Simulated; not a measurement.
Program: an electronic-structure code.

Input:

```yaml
crystal:
  periodic: [false, false, false]
  atoms:
    - { symbol: B, position_ang: [-0.166636, -0.122941, 0.128341] }
    - { symbol: H, position_ang: [-0.238132, -0.780572, 1.159546] }
    - { symbol: O, position_ang: [1.063234, -0.181742, -0.570698] }
    - { symbol: H, position_ang: [1.754228, -0.653679, -0.071179] }
    - { symbol: C, position_ang: [-1.436768, 0.044728, -0.772521] }
    - { symbol: H, position_ang: [-1.71417, -0.926731, -1.218997] }
    - { symbol: H, position_ang: [-2.317551, 0.406086, -0.216965] }
    - { symbol: H, position_ang: [-1.258362, 0.737982, -1.614931] }
    - { symbol: O, position_ang: [0.005467, 1.530452, 0.852157] }
    - { symbol: H, position_ang: [0.810042, 1.750482, 0.323059] }
    - { symbol: H, position_ang: [0.328147, 1.374637, 1.764588] }
basis:
  gaussian: { orbitals: def2-mTZVP }
hamiltonian:
  xc: lda
neb:
  order_check: false
  images: 5
  f_tol: 0.05
  max_iterations: 8
  final_atoms:
    - { symbol: B, position_ang: [0.3008821, 0.52540641, -0.38792949] }
    - { symbol: H, position_ang: [-1.47970726, 0.00523001, 2.61440479] }
    - { symbol: O, position_ang: [1.44869372, 0.1616285, -1.03931299] }
    - { symbol: H, position_ang: [1.29981695, -0.45578853, -1.77932066] }
    - { symbol: C, position_ang: [-1.11799556, -0.00142021, -0.76148869] }
    - { symbol: H, position_ang: [-1.25950788, -1.03062452, -0.38356375] }
    - { symbol: H, position_ang: [-1.91500604, 0.60894932, -0.31003794] }
    - { symbol: H, position_ang: [-1.29249054, -0.04162826, -1.85031036] }
    - { symbol: O, position_ang: [0.44438589, 1.38493948, 0.66020336] }
    - { symbol: H, position_ang: [1.38423673, 1.61282916, 0.81562469] }
    - { symbol: H, position_ang: [-0.9838091, 0.40918063, 2.18413104] }
  initial_path:
    images:
      - { positions_ang: [[-0.166636, -0.122941, 0.128341], [-0.238132, -0.780572, 1.159546], [1.063234, -0.181742, -0.570698], [1.754228, -0.653679, -0.071179], [-1.436768, 0.044728, -0.772521], [-1.71417, -0.926731, -1.218997], [-2.317551, 0.406086, -0.216965], [-1.258362, 0.737982, -1.614931], [0.005467, 1.530452, 0.852157], [0.810042, 1.750482, 0.323059], [0.328147, 1.374637, 1.764588]] }
      - { positions_ang: [[-0.10915145, -0.08007882, 0.08422845], [-0.1655764, -0.53485385, 1.28469639], [1.12164997, -0.1031477, -0.60941979], [1.69000298, -0.73107224, -0.33622307], [-1.41304469, 0.0303868, -0.7910361], [-1.77918641, -0.93359178, -1.02541635], [-2.20968325, 0.55678968, -0.3132742], [-1.22106612, 0.52248368, -1.71411222], [0.01626591, 1.55693642, 0.76385363], [0.68001645, 1.70598798, 0.72277434], [0.219272, 1.18886183, 1.69632891]] }
      - { positions_ang: [[-0.0516669, -0.03721665, 0.04011589], [-0.0930208, -0.2891357, 1.40984678], [1.18006594, -0.02455341, -0.64814157], [1.62577796, -0.80846547, -0.60126714], [-1.38932137, 0.0160456, -0.8095512], [-1.84420282, -0.94045255, -0.8318357], [-2.1018155, 0.70749337, -0.4095834], [-1.18377024, 0.30698535, -1.81329344], [0.02706483, 1.58342084, 0.67555026], [0.5499909, 1.66149396, 1.12248969], [0.11039699, 1.00308666, 1.62806982]] }
      - { positions_ang: [[0.00581766, 0.00564553, -0.00399666], [-0.0204652, -0.04341756, 1.53499717], [1.23848192, 0.05404089, -0.68686336], [1.56155293, -0.88585871, -0.86631121], [-1.36559806, 0.0017044, -0.8280663], [-1.90921922, -0.94731333, -0.63825505], [-1.99394774, 0.85819705, -0.5058926], [-1.14647436, 0.09148703, -1.91247466], [0.03786374, 1.60990526, 0.5872469], [0.41996535, 1.61699994, 1.52220503], [0.00152199, 0.8173115, 1.55981073]] }
      - { positions_ang: [[0.10417247, 0.17889915, -0.13197427], [-0.50687922, -0.0272017, 1.89479971], [1.30855252, 0.08990342, -0.80434657], [1.4743076, -0.74250198, -1.17064769], [-1.28306389, 0.00066286, -0.80587376], [-1.69264878, -0.97508372, -0.55335795], [-1.96763384, 0.77511448, -0.44060771], [-1.19514642, 0.04711527, -1.89175323], [0.17337113, 1.53491667, 0.61156572], [0.74138914, 1.61560968, 1.28667825], [-0.32692171, 0.68126787, 1.7679175]] }
      - { positions_ang: [[0.20252729, 0.35215278, -0.25995188], [-0.99329324, -0.01098584, 2.25460225], [1.37862312, 0.12576596, -0.92182978], [1.38706228, -0.59914526, -1.47498417], [-1.20052972, -0.00037867, -0.78368123], [-1.47607833, -1.00285412, -0.46846085], [-1.94131994, 0.6920319, -0.37532283], [-1.24381848, 0.0027435, -1.8710318], [0.30887851, 1.45992808, 0.63588454], [1.06281294, 1.61421942, 1.05115147], [-0.65536541, 0.54522425, 1.97602427]] }
      - { positions_ang: [[0.3008821, 0.52540641, -0.38792949], [-1.47970726, 0.00523001, 2.61440479], [1.44869372, 0.1616285, -1.03931299], [1.29981695, -0.45578853, -1.77932066], [-1.11799556, -0.00142021, -0.76148869], [-1.25950788, -1.03062452, -0.38356375], [-1.91500604, 0.60894932, -0.31003794], [-1.29249054, -0.04162826, -1.85031036], [0.44438589, 1.38493948, 0.66020336], [1.38423673, 1.61282916, 0.81562469], [-0.9838091, 0.40918063, 2.18413104]] }
  n_images: 5
```

Run as:

```bash
$ dft run input.yaml --threads 2 --pin off --max-ram 3072MiB --backend cpu --events-out ev --progress --plain --runs-dir out
```

Task: What happens when this is run?

Result: The program refused the input.

```
Error: YAML parse error: error: line 45 column 3: unknown field `n_images`, expected one of images, spring, climbing, order_check, relax_end_points, f_tol, exx_force_gate, max_iterations, max_displacement, density_extrapolation, optimiser, initial_path, freeze_fraction, magnetization_jump, magnetization_bend, levels_near_fermi, parallel_images, constraints, final_atoms
  --> <input>:45:3
   |
43 |       - { positions_ang: [[0.20252729, 0.35215278, -0.25995188], [-…
44 |       - { positions_ang: [[0.3008821, 0.52540641, -0.38792949], [-1…
45 |   n_images: 5
   |   ^ unknown field `n_images`, expected one of images, spring, climbing, order_check, relax_end_points, f_tol, exx_force_gate, max_iterations, max_displacement, density_extrapolation, optimiser, initial_path, freeze_fraction, magnetization_jump, magnetization_bend, levels_near_fermi, parallel_images, constraints, final_atoms
```

The LDA/def2-mTZVP path search behind this (11 atoms in its input) lasted 0.02 s of wall time on 2 threads of Arm Neoverse V1. The host was shared, and the program was a development build.
